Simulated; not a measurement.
Values are calculated unless marked as measured or tabulated.
Db2+, configuration [Rn] 5f14 6d2 7s1 (the NIST ground configuration). Code: a radial shooting solver on a logarithmic mesh with Libxc functionals. Model: scalar-relativistic Kohn-Sham, PBEsol, spin-polarised, spherical densities, point nucleus; open shells are filled with parallel spins first (spin-orbit coupling, left out, can overturn this in heavy ions).

X-ray form factor f0, the Fourier transform of the density (f0(0) = 103):

sin(theta)/lambda (1/angstrom),f0 (electrons)
0.05,101.927
0.1,98.992
0.15,94.845
0.2,90.123
0.25,85.255
0.3,80.477
0.4,71.646
0.5,64.083
0.6,57.793
0.8,48.212
1,41.332
1.25,34.983
1.5,29.995
2,22.151

Time and hardware: the run behind this took 0.63 s (wall time) on one thread (processor not recorded).
